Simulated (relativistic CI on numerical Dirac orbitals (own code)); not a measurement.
# Level scheme of Cn X

Calculated at this level of theory: Dirac-Coulomb-Breit CI, orbitals from a KLI potential per configuration, model QED (radiative potential, 1s self-energy scaled to tabulated hydrogen-like ionisation energies up to Z = 110 and extrapolated), unscaled Slater integrals (own radial code, finite nucleus).

Configuration list (outside the closed core [Xe] 4f14 5d10 6s2): 5f14.6p6.6d3, 5f14.6p6.6d2.7s, 5f14.6p6.6d2.6f, 5f14.6p6.6d2.7p, 5f14.6p6.6d.7s.7p, 5f14.6p5.6d4, 5f14.6p6.6d.6f.7s, 5f14.6p6.6d2.6g, 5f14.6p6.6d2.7d, 5f14.6p6.6d2.8s, 5f14.6p6.6d2.5g, 5f14.6p5.6d3.6f, 5f14.6p6.6d2.8p, 5f13.6p6.6d4, 5f14.6p6.6d.5g.7p, 5f14.6p6.6d2.7f, 5f14.6p5.6d3.7s, 5f14.6p6.6d2.9s, 5f13.6p6.6d3.5g, 5f14.6p6.6d.5g.6f, 5f13.6p6.6d3.7s, 5f14.6p6.6d2.9p, 5f14.6p6.6d.6g.7p, 5f14.6p6.6d.7s2, 5f14.6p6.6f.7s2, 5f14.6p6.7s2.7p, 5f14.6p6.6g.7s2, 5f14.6p6.7s2.7d, 5f14.6p6.6d.6f2, 5f14.6p6.6f2.7s, 5f14.6p6.6f3, 5f14.6p6.6f2.7p, 5f14.6p6.6f2.6g, 5f14.6p6.6f2.7d, 5f14.6p6.6d.7p2, 5f14.6p6.7s.7p2, 5f14.6p6.6f.7p2, 5f14.6p6.7p3, 5f14.6p6.6g.7p2, 5f14.6p6.7p2.7d, 5f14.6p6.6d.5g.7s, 5f14.6p6.5g.7s2, 5f14.6p6.5g.6f.7s, 5f14.6p6.5g.7s.7p, 5f14.6p6.5g.6g.7s, 5f14.6p6.5g.7s.7d, 5f14.6p6.6d.5g2, 5f14.6p6.5g2.7s, 5f14.6p6.5g2.6f, 5f14.6p6.5g2.7p, 5f14.6p6.5g2.6g, 5f14.6p6.5g2.7d, 5f14.6p6.6d.6f.7p, 5f14.6p6.6f.7s.7p, 5f14.6p6.6f.6g.7p, 5f14.6p6.6f.7p.7d, 5f14.6p6.6d.6g.7s, 5f14.6p6.6f.6g.7s, 5f14.6p6.6g.7s.7p, 5f14.6p6.6g2.7s, 5f14.6p6.6g.7s.7d, 5f14.6p6.6d.6g2, 5f14.6p6.6f.6g2, 5f14.6p6.6g2.7p, 5f14.6p6.6g3, 5f14.6p6.6g2.7d. Double excitations out of closed p, d and f shells are left out; levels of such configurations are missing from the list, as are those of other unlisted configurations, and high levels can miss mixing partners. These lack a partner that the ground configuration has and come out too high: 5f14.6p6.6d2.8s, 5f14.6p6.6d2.5g, 5f14.6p5.6d3.6f, 5f14.6p6.6d2.8p, 5f14.6p6.6d2.7f.

The lowest level is 5f14.6p6.6d3 4F_3/2, with 55 % of that term; Hund's rules for 5f14.6p6.6d3 give 4F with J = 3/2, in agreement.

```
No.      Configuration  Term     J  E (cm⁻¹)   %    Next component (%)  Landé g  Lifetime (s)
  1       5f14.6p6.6d3    4F   3/2         0  55                 32 2D    0.656              
  2       5f14.6p6.6d3    4F   5/2     28716  86                 12 2D    1.051      1.54e-03
  3       5f14.6p6.6d3    4P   3/2     35527  38                 31 2P    1.222      1.79e-03
  4       5f14.6p6.6d3    4F   7/2     38397  45                 43 2G    1.076      5.85e-02
  5       5f14.6p6.6d3    2G   9/2     39746  42                 40 2H    1.067      4.77e+01
  6       5f14.6p6.6d3    4P   1/2     40471  56                 42 2P    1.807      4.60e-03
  7       5f14.6p6.6d3    4P   5/2     60963  55                 27 2D    1.362      4.92e-03
  8       5f14.6p6.6d3    4F   7/2     67570  53                 43 2G    1.083      7.10e-04
  9       5f14.6p6.6d3    4F   9/2     71475  53                 43 2H    1.141      1.25e-03
 10       5f14.6p6.6d3    4P   3/2     76827  43                 38 2D    1.165      5.24e-04
 11       5f14.6p6.6d3    2P   1/2     77895  55                 43 4P    1.528      8.97e-04
 12       5f14.6p6.6d3    2H  11/2     81456  99  1 5f14.6p5.6d3.6f 2H    1.090      2.76e-03
 13       5f14.6p6.6d3    2D   5/2     83656  48                 23 2F    1.184      1.16e-03
 14       5f14.6p6.6d3    2D   5/2     88274  44                 36 2F    1.121      1.63e-03
 15       5f14.6p6.6d3    2F   7/2     90840  83                 13 2G    1.109      1.96e-03
 16       5f14.6p6.6d3    2D   3/2    106456  49                 37 2P    1.061      6.69e-04
 17       5f14.6p6.6d3    2G   9/2    109557  53                 30 4F    1.145      5.41e-04
 18       5f14.6p6.6d3    2D   3/2    126453  74                 16 2P    0.958      5.16e-04
 19       5f14.6p6.6d3    2D   5/2    136174  65                 20 2F    1.165      3.28e-04
 20    5f14.6p6.6d2.7s    4F   3/2    143291  82                 15 2D    0.476      1.10e-04
 21    5f14.6p6.6d2.7s    4F   5/2    149467  55                 21 2F    1.040      6.88e-05
 22    5f14.6p6.6d2.7s    4P   1/2    168186  71                 20 2S    2.355      5.22e-05
 23    5f14.6p6.6d2.7s    4F   7/2    178751  90                  8 2F    1.226      6.62e-05
 24    5f14.6p6.6d2.7s    4F   5/2    184673  41                 21 2F    1.132      5.69e-05
 25    5f14.6p6.6d2.7s    4P   3/2    190146  85                 10 2D    1.586      5.44e-05
 26    5f14.6p6.6d2.7s    4F   9/2    192582  55                 44 2G    1.233      5.84e-05
 27    5f14.6p6.6d2.7s    2F   5/2    194138  49                 38 4P    1.177      4.24e-05
 28    5f14.6p6.6d2.7s    2D   3/2    200748  42                 35 2P    1.041      4.68e-05
 29    5f14.6p6.6d2.7s    2G   7/2    201457  69                 29 2F    0.966      4.77e-05
 30    5f14.6p6.6d2.7s    2P   1/2    207568  76                 17 4P    1.067      4.01e-05
 31    5f14.6p6.6d2.7s    2G   9/2    223440  54                 45 4F    1.211      4.74e-05
 32    5f14.6p6.6d2.7s    2D   5/2    230841  52                 39 4P    1.336      4.36e-05
 33    5f14.6p6.6d2.7s    2F   7/2    234074  61                 29 2G    1.077      3.55e-05
 34    5f14.6p6.6d2.7s    2P   3/2    241589  61                 30 2D    1.162      3.69e-05
 35    5f14.6p6.6d2.7p   4G°   5/2    247310  53                35 2F°    0.739      2.16e-10
 36    5f14.6p6.6d2.7p   2D°   3/2    258438  40                37 4F°    0.759      5.69e-11
 37    5f14.6p6.6d2.7s    2S   1/2    259165  75                 12 2P    1.914      3.80e-05
 38    5f14.6p6.6d2.7p   4D°   1/2    273818  43                37 2P°    0.670      6.72e-11
 39    5f14.6p6.6d2.7p   4G°   7/2    287851  57                16 2G°    1.020      1.02e-10
 40    5f14.6p6.6d2.7p   4F°   5/2    288788  35                24 2D°    1.095      7.27e-11
 41    5f14.6p6.6d2.7p   2D°   3/2    296405  28                27 4D°    1.193      7.62e-11
 42    5f14.6p6.6d2.7p   4P°   1/2    299122  44                28 4D°    1.728      7.35e-11
 43    5f14.6p6.6d2.7p   2H°   9/2    301073  40                35 2G°    1.057      8.53e-11
 44    5f14.6p6.6d2.7p   2F°   5/2    302160  26                26 2D°    1.116      5.38e-11
 45    5f14.6p6.6d2.7p   2F°   7/2    305618  39                26 2G°    1.153      4.97e-11
 46    5f14.6p6.6d2.7p   4D°   3/2    306828  38                28 2P°    1.320      5.36e-11
 47    5f14.6p6.6d.7s2    2D   3/2    306934  97  1 5f14.6p6.6d2.7s 2D    0.799      1.04e-07
 48    5f14.6p6.6d2.7p   2F°   7/2    334293  31                28 4D°    1.182      5.17e-11
 49    5f14.6p6.6d2.7p   2G°   9/2    337572  31                27 2H°    1.104      5.88e-11
 50    5f14.6p6.6d2.7p   2P°   3/2    340345  27                23 2D°    1.385      5.23e-11
 51    5f14.6p6.6d2.7p   2F°   5/2    341901  34                28 2D°    1.110      5.80e-11
 52    5f14.6p6.6d.7s2    2D   5/2    345516  97  1 5f14.6p6.6d.7p2 2D    1.200      1.16e-07
 53    5f14.6p6.6d2.7p   4F°   3/2    359498  33                28 4D°    0.863      2.56e-11
 54    5f14.6p6.6d2.7p   4F°   5/2    360983  33                30 2F°    0.963      2.59e-11
 55    5f14.6p6.6d2.7p   4D°   1/2    361820  66                30 2P°    0.250      2.53e-11
 56    5f14.6p6.6d2.7p   2G°   7/2    362372  37                24 4G°    1.026      2.51e-11
 57    5f14.6p6.6d2.7p   2P°   1/2    365316  70                19 4D°    0.634      5.14e-11
 58    5f14.6p6.6d2.7p   4P°   3/2    383229  23                22 2P°    1.367      2.90e-11
 59  5f14.6p6.6d.7s.7p   4F°   3/2    391881  67                15 2D°    0.560      7.23e-11
 60    5f14.6p6.6d2.7p   4G°   9/2    395237  62                20 2G°    1.181      3.70e-11
 61    5f14.6p6.6d2.7p   4D°   5/2    395897  37                35 2F°    1.092      2.38e-11
 62    5f14.6p6.6d2.7p   4F°   7/2    396129  48                22 2G°    1.137      2.71e-11
 63    5f14.6p6.6d2.7p   4D°   3/2    398411  44                32 2D°    1.039      2.79e-11
 64       5f14.6p5.6d4   4P°   3/2    400999  21                16 4D°    1.572      3.88e-10
 65    5f14.6p6.6d2.7p   2S°   1/2    402269  26                20 2P°    1.122      2.71e-11
 66  5f14.6p6.6d.7s.7p   4F°   5/2    402444  34                16 2D°    1.057      5.46e-11
 67    5f14.6p6.6d2.7p   4D°   7/2    402748  39                29 2F°    1.195      2.51e-11
 68    5f14.6p6.6d2.7p   2P°   3/2    406660  38                18 4S°    1.320      2.19e-11
 69  5f14.6p6.6d.7s.7p   4D°   1/2    406707  38                18 2P°    0.882      3.32e-11
 70    5f14.6p6.6d2.7p   2D°   5/2    407898  54                11 4D°    1.190      2.69e-11
```

Energies count from the lowest computed level; ° marks odd parity; lifetimes are radiative, by E1, M1, E2, M2, E3 decay to levels of this space only.

The mean weight of the leading LS term, summed over parents, in these 70 levels is 52 %, and that of the leading jj configuration (from the same eigenvectors) 91 %, so jj coupling describes them better and the LS labels are nominal.

At this charge energies of transitions that change n are usually good to better than 1 %, and those within a shell (Δn = 0) to a few per cent. Terms inside the open d or f shell come out 10 to 20 % too wide with unscaled integrals. Levels and lines within the n = 5 or 6 shells can be off by up to 10 % or somewhat more, and those that change n by about 2 %, since core polarisation is missing.

LS names give the leading component of a level, which can be under half, so a name can repeat, a term be missing and a line seem to break the LS rules.

Cost: the calculation behind this needed 31 s (wall time) on one thread of Intel Xeon Platinum 8259CL (Skylake/Cascade Lake). The host was shared with other jobs.
